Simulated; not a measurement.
```yaml
crystal:
  periodic: [false, false, false]
  atoms:
    - {symbol: Si, position_ang: [-1.988118, 0.751879, 1.862049]}
    - {symbol: Si, position_ang: [-1.954676, 3.516433, -0.767980]}
    - {symbol: Si, position_ang: [0.726654, -1.953666, 1.860419]}
    - {symbol: Si, position_ang: [3.466095, -1.930419, -0.757574]}
    - {symbol: Si, position_ang: [0.755927, 0.799916, -0.837842]}
    - {symbol: Si, position_ang: [-0.606751, -0.578325, 0.500093]}
    - {symbol: Si, position_ang: [-0.619085, 2.170841, -2.166407]}
    - {symbol: Si, position_ang: [-3.350974, 2.123781, 0.520026]}
    - {symbol: Si, position_ang: [2.128958, -0.584829, -2.155315]}
    - {symbol: Si, position_ang: [2.066359, -3.337467, 0.512709]}
    - {symbol: S, position_ang: [-0.528263, -3.235709, 3.089417]}
    - {symbol: H, position_ang: [-2.815821, -0.121320, 2.775450]}
    - {symbol: H, position_ang: [-1.100067, 1.614559, 2.723349]}
    - {symbol: H, position_ang: [-2.772314, 4.494970, -1.573856]}
    - {symbol: H, position_ang: [-1.057733, 4.298819, 0.157795]}
    - {symbol: H, position_ang: [-1.308413, -2.217378, 3.557662]}
    - {symbol: H, position_ang: [1.620368, -1.061159, 2.690007]}
    - {symbol: H, position_ang: [4.448225, -2.742421, -1.564228]}
    - {symbol: H, position_ang: [4.244170, -1.040435, 0.178056]}
    - {symbol: H, position_ang: [1.607948, 1.654201, 0.069385]}
    - {symbol: H, position_ang: [-1.456051, -1.440106, -0.401212]}
    - {symbol: H, position_ang: [-1.510072, 1.276090, -2.990573]}
    - {symbol: H, position_ang: [0.206609, 3.012807, -3.106694]}
    - {symbol: H, position_ang: [-4.161718, 1.248277, -0.401188]}
    - {symbol: H, position_ang: [-4.301275, 2.938322, 1.361853]}
    - {symbol: H, position_ang: [1.234752, -1.471630, -2.984948]}
    - {symbol: H, position_ang: [2.978493, 0.238636, -3.090931]}
    - {symbol: H, position_ang: [1.176473, -4.126911, -0.411148]}
    - {symbol: H, position_ang: [2.870301, -4.297755, 1.351622]}
basis:
  gaussian: {orbitals: def2-TZVP}
magnetization: {spin_polarized: true, initial_magnetization: 2}
hamiltonian: {xc: pbe0, dispersion: d4}
scf: {omitted_lower_state_checks: [starts]}
output: {orbitals: {seedname: orbitals}}
```

```sh
$ dft run in.yaml --threads 4 --pin off --events-out ev --progress --plain --max-ram 6963MiB
```

Question: Does this run fit into the memory that it is given?

Answer: No. It has 515 basis functions, and the program plans for 9 GiB where 7 GiB are given.

Timing: the PBE0-D4/def2-TZVP single point behind this (29 atoms in its input) lasted 15 s of wall time on 4 threads of Arm Neoverse V1. The host was shared with other jobs. The program was a development build.
